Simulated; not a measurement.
Q: Coulomb parameter of the 4f shell of the erbium ion Er+ in the model configuration [Xe] 4f12 6s1, as a second difference U = [E(n + 0.25) + E(n - 0.25) - 2 E(n)] / (0.25)^2 with all orbitals relaxed. "Bare": the charge of the atom changes with n. "Screened": the 6s shell takes up the change at fixed total charge, which measures U(4f,4f) + U(6s,6s) - 2 U(4f,6s). Method: scalar-relativistic Kohn-Sham, LDA (Slater exchange, Perdew-Wang correlation), spin-unpolarised, spherical densities, finite nucleus; Fermi nuclear charge, rms radius 5.2516 fm; computed with a radial shooting solver on a logarithmic mesh with Libxc functionals. Estimate both.

A: U(bare) = 14.824 eV, U(screened by 6s) = 5.964 eV, against the Slater integral F0(4f,4f) = 31.364 eV with frozen orbitals.

Time and hardware: 5 timed runs behind this needed 0.2 to 0.21 s of wall time each (median 0.21 s), on one thread (processor not recorded).
